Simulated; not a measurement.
Question: The hassium ion Hs5+ is in [Rn] 5f14 6d(3/2: 3, 5/2: 0). Method: Dirac Kohn-Sham, PBE, spin-unpolarised, spherical densities, finite nucleus; Fermi nuclear charge, rms radius of each element as measured or else 0.836 A^(1/3) + 0.57 fm; computed with a radial shooting solver on a logarithmic mesh with Libxc functionals. Sub-shells are occupied by j as written (lower j first in brackets). One electron is removed from 6p3/2, 5f7/2, 5f5/2, 6d3/2 in turn, with full relaxation. Which removal costs least, and what does each cost?

Answer: 6d3/2 64.408 eV; 6p3/2 103.53 eV; 5f7/2 107.47 eV; 5f5/2 112.15 eV. The 6d3/2 electron leaves first.

Timing: 5 timed runs behind this took 0.22 to 0.23 s of wall time each (median 0.23 s), on one thread (processor not recorded).
